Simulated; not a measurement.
A set of 12 reactions (group exchange), with CCSD(T)/CBS values in kJ/mol:

```
                                                                                           reaction      ΔE
                        `[CH3][GeH2][AlH][C]#N` + `CCCl` → `[CH3][AlH][C]#N` + `[CH3][GeH2][CH2]Cl`     2.7
                                       `[OH][GeH]([OH])[Cl]` + `CF` → `[OH][GeH]([OH])[CH2]F` + HCl   110.3
                                                    `O=C[SeH]` + `C=CN=C` → `C=C/N=C\[SeH]` + `C=O`    23.9
`[SeH][Si]([SeH])([SeH])[SeH]` + `CO[SiH](Cl)Cl` → `CO[Si](Cl)(Cl)[SeH]` + `[SeH][SiH]([SeH])[SeH]`     9.7
                                            `C#C[SiH](F)CF` + `[AlH3]` → `FC[SiH](F)[AlH2]` + `C#C`    51.8
                                                 `CO[SiH2]OC(C)=O` + CH₄ → `C[SiH2]OC(C)=O` + CH₃OH   108.2
                                    `O=C([SiH3])[SeH]` + `COC(N)O` → `NC(O)O[SiH3]` + `CC(=O)[SeH]`  -168.7
                                                      `N=C1CC1Cl` + GeH₄ → `N=C1C[CH]1[GeH3]` + HCl   -66.5
                           `N=C(O)[SiH2][SeH]` + `O[SiH](O)O` → `O[Si](O)(O)[SeH]` + `N=C(O)[SiH3]`   -15.9
                                          `[CH3][GeH2][C](=O)O` + `CC` → `CCC(=O)O` + `[CH3][GeH3]`    -7.6
                                          `C[SiH2]BBr` + `OC(F)(F)Cl` → `C[SiH2]C(O)(F)F` + `ClBBr`  -153.4
                                     `C[CH2][Ga]([Cl])[Cl]` + `C=CCC` → `C=CCCCC` + `[Cl][GaH][Cl]`    38.6
```

Computed with an electronic-structure code on PBE0-D4/def2-TZVP structures; ΔE is electronic, products minus reactants. CCSD(T)/CBS is the MP2 limit (def2-TZVPP, def2-QZVPP) plus CCSD(T) − MP2 in def2-TZVPP, frozen cores. This one scheme is used for every species. Functionals use def2-TZVPP. B3LYP here is the variant with VWN-RPA as its local correlation; programs differ in this. For Br, Ga, Ge, Se outer-core shells are correlated without core-valence functions, which leaves a few kJ/mol of doubt a bond. Scalar relativity is left out up to krypton. Each species was taken in one conformer, which may not be the lowest.

(1) Give the mean, mean absolute and largest difference (level minus CCSD(T)/CBS, kJ/mol) for: PBE0-D4, B3LYP-D4, ωB97X-V, PBE, PBE0, HF/def2-TZVPP, MP2/def2-TZVPP, SCS-MP2/def2-TZVPP, CCSD/def2-TZVPP, HF/def2-QZVPP, MP2/def2-QZVPP, SCS-MP2/def2-QZVPP, HF/CBS(def2), CCSD/CBS(def2). (An estimate is asked.)

The largest T1 diagnostic in the set is 0.015, for `C=O` (customary mark 0.02).

CCSD(T)/CBS is a level of theory with its own doubt, and the functionals carry their triple-zeta basis error, so these figures describe this set and don't rank the functionals.

## Answers

(1) The calculation gave: 
| level | mean | mean absolute | largest |
| --- | --- | --- | --- |
| PBE0-D4 | 1.2 | 5.5 | -9.9 |
| B3LYP-D4 | 2.6 | 3.4 | 10.5 |
| ωB97X-V | 0.1 | 3.0 | 9.9 |
| PBE | 3.5 | 8.5 | 18.7 |
| PBE0 | 1.9 | 6.3 | 10.9 |
| HF/def2-TZVPP | 2.6 | 9.5 | 21.0 |
| MP2/def2-TZVPP | -0.2 | 4.9 | 12.1 |
| SCS-MP2/def2-TZVPP | 0.9 | 4.0 | 12.0 |
| CCSD/def2-TZVPP | -0.2 | 1.5 | -4.3 |
| HF/def2-QZVPP | 2.6 | 9.9 | 21.7 |
| MP2/def2-QZVPP | -0.4 | 4.8 | 10.9 |
| SCS-MP2/def2-QZVPP | 0.6 | 4.0 | 10.9 |
| HF/CBS(def2) | 2.6 | 9.9 | 21.8 |
| CCSD/CBS(def2) | -0.5 | 1.0 | -4.1 |

Wall-clock times of runs on species here (2 to 18 atoms): PBE0-D4/def2-TZVPP single point (47 runs), 0.2 to 11 s each on 2 to 4 threads, plus one NVIDIA H100 GPU for 5 of the runs; B3LYP-D4/def2-TZVPP single point (47 runs), 0.25 to 12 s each on 2 to 4 threads, plus one NVIDIA H100 GPU for 5 of the runs; CCSD(T)/def2-QZVPP single point (11 runs), 0.95 s to 4.8 min each on 2 threads, plus one NVIDIA H100 GPU for 2 of the runs; MP2/def2-QZVPP single point (36 runs), 4.1 to 38 s each on 2 to 4 threads, plus one NVIDIA H100 GPU for 6 of the runs; CCSD(T)/def2-TZVPP single point (47 runs), 0.25 s to 5.6 min each on 2 to 4 threads, plus one NVIDIA H100 GPU for 8 of the runs; PBE0-D4/def2-TZVP vibrational analysis (31 runs), 1.5 s to 3.9 min each on 2 to 4 threads, plus one NVIDIA H100 GPU for one of the runs. They ran on various AMD EPYC, Arm Neoverse and Intel Xeon processors (where recorded). Some hosts and some GPUs were shared, so the times are rough. The program was a development build.
